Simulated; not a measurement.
Species: the actinium ion Ac3+. Configuration: [Rn] (the NIST ground configuration).

All-electron calculation, Dirac Kohn-Sham, LDA (Slater exchange, Perdew-Wang correlation), spin-unpolarised, spherical densities, finite nucleus; Fermi nuclear charge, rms radius 5.6697 fm. Program: a radial shooting solver on a logarithmic mesh with Libxc functionals.

Energy parts (Ry):
total: -51518.0846
kinetic: 61949.4875
electron-nucleus: -131825.6293
Hartree: 19231.0791
exchange-correlation: -873.0219

Orbitals (lengths in bohr, moments of r in powers of bohr; <r^-3> diverges for s and p1/2):
| orbital | occ. | eigenvalue (Ry) | <r> | <r^-3> | <r^2> | small-component weight |
|---|---|---|---|---|---|---|
| 1s1/2 | 2 | -7842.265 | 0.01434 | - | 0.0002878 | 1.18e-01 |
| 2s1/2 | 2 | -1447.800 | 0.05949 | - | 0.004262 | 2.76e-02 |
| 2p1/2 | 2 | -1396.173 | 0.04834 | - | 0.002953 | 2.77e-02 |
| 2p3/2 | 4 | -1157.590 | 0.05816 | 31310 | 0.004122 | 2.38e-02 |
| 3s1/2 | 2 | -362.1616 | 0.1548 | - | 0.02756 | 9.41e-03 |
| 3p1/2 | 2 | -338.3894 | 0.1456 | - | 0.02481 | 9.38e-03 |
| 3p3/2 | 4 | -283.9239 | 0.1633 | 7652 | 0.03099 | 8.21e-03 |
| 3d3/2 | 4 | -245.2188 | 0.1411 | 1357 | 0.02336 | 8.10e-03 |
| 3d5/2 | 6 | -233.9705 | 0.1464 | 1064 | 0.02501 | 7.80e-03 |
| 4s1/2 | 2 | -91.11019 | 0.3379 | - | 0.1290 | 3.37e-03 |
| 4p1/2 | 2 | -80.46453 | 0.3367 | - | 0.1291 | 3.27e-03 |
| 4p3/2 | 4 | -66.49292 | 0.3727 | 1978 | 0.1578 | 2.82e-03 |
| 4d3/2 | 4 | -49.23900 | 0.3711 | 326.5 | 0.1589 | 2.61e-03 |
| 4d5/2 | 6 | -46.64751 | 0.3822 | 249.3 | 0.1682 | 2.50e-03 |
| 4f5/2 | 6 | -24.01255 | 0.3761 | 59.86 | 0.1666 | 2.16e-03 |
| 4f7/2 | 8 | -23.35972 | 0.3817 | 56.24 | 0.1714 | 2.11e-03 |
| 5s1/2 | 2 | -20.82576 | 0.7146 | - | 0.5712 | 1.04e-03 |
| 5p1/2 | 2 | -16.79880 | 0.7472 | - | 0.6274 | 9.51e-04 |
| 5p3/2 | 4 | -13.64134 | 0.8280 | 444.8 | 0.7699 | 8.00e-04 |
| 5d3/2 | 4 | -7.74752 | 0.9444 | 58.60 | 1.015 | 6.14e-04 |
| 5d5/2 | 6 | -7.29068 | 0.9742 | 44.11 | 1.080 | 5.81e-04 |
| 6s1/2 | 2 | -4.56719 | 1.590 | - | 2.818 | 2.48e-04 |
| 6p1/2 | 2 | -3.42987 | 1.775 | - | 3.527 | 1.98e-04 |
| 6p3/2 | 4 | -2.90559 | 1.984 | 72.58 | 4.401 | 1.60e-04 |

The highest occupied level is 6p3/2 at -39.533 eV. For comparison, the ionisation energy in NIST's Atomic Spectra Database is 45 eV (semi-empirical). In exact Kohn-Sham theory the highest level is minus the ionisation energy, but local and semilocal functionals leave it too shallow, through self-interaction and a potential that decays too fast; potentials with the right tail come closer. Summed over all electrons, <r^2> = 51.97 bohr^2, which gives a Langevin (diamagnetic) susceptibility term of -41.2 x 10^-6 cm^3/mol. The density falls to 0.001 e/bohr^3 at r = 3.69 bohr.

Time and hardware: the run behind this took 0.17 s of wall time on one thread (processor not recorded).
